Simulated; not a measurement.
Reactions of CH6BFOSi, SMILES `B[SiH](F)OC`.

Isolated molecules relaxed with PBE0-D4/def2-TZVP; ΔE leaves out vibrations. CCSD(T)/CBS is the MP2 limit (def2-TZVPP, def2-QZVPP) plus CCSD(T) − MP2 in def2-TZVPP, frozen cores. This one scheme is used for every species. Double bonds are as drawn, so ΔE can hold a change between cis and trans. Triplets are unrestricted, without spin–orbit coupling. One conformer a species, not always the lowest. Close contacts that the SMILES don't draw, and that count in the energies: F···B 1.81 Å in `B/C=C(/B)CF`.

(1) Order these by ΔE at CCSD(T)/CBS, lowest first. (Best estimate.)
A. `B[SiH](F)OC` → `OC([SiH3])BF`
B. `B[SiH](F)OC` + `CC#C[SiH3]` → `BC#CC` + `CO[SiH](F)[SiH3]`
C. `B[SiH](F)OC` + `O[SiH](F)O[SiH2]F` → `CO[SiH](F)O[SiH2]F` + `B[SiH](O)F`
D. `B[SiH](F)OC` → `B[SiH2]F` + `C=O`
E. `B[SiH](F)OC` + `B/C=C/CF` → `B/C=C(/B)CF` + `CO[SiH2]F`
F. `B[SiH](F)OC` + `CBC` → `BCBC` + `CO[SiH2]F`
G. `B[SiH](F)OC` → `[CH2]` (triplet) + `B[SiH](O)F`
H. `B[SiH](F)OC` → `FCOB[SiH3]`

Largest T1 diagnostic: 0.015, for `C=O`.

## Answers

(1) E (-14.2 kcal/mol), F (-11.6 kcal/mol), B (-9.5 kcal/mol), C (+0.7 kcal/mol), A (+17.9 kcal/mol), H (+35.2 kcal/mol), D (+51.7 kcal/mol), G (+91.2 kcal/mol).

Wall times of runs on species here: PBE0-D4/def2-TZVP vibrational analysis (13 runs), 1.9 s to 3.3 min each. They ran on 2 to 4 threads of various AMD EPYC, Arm Neoverse and Intel Xeon processors (where recorded). Some shared hosts; development build.
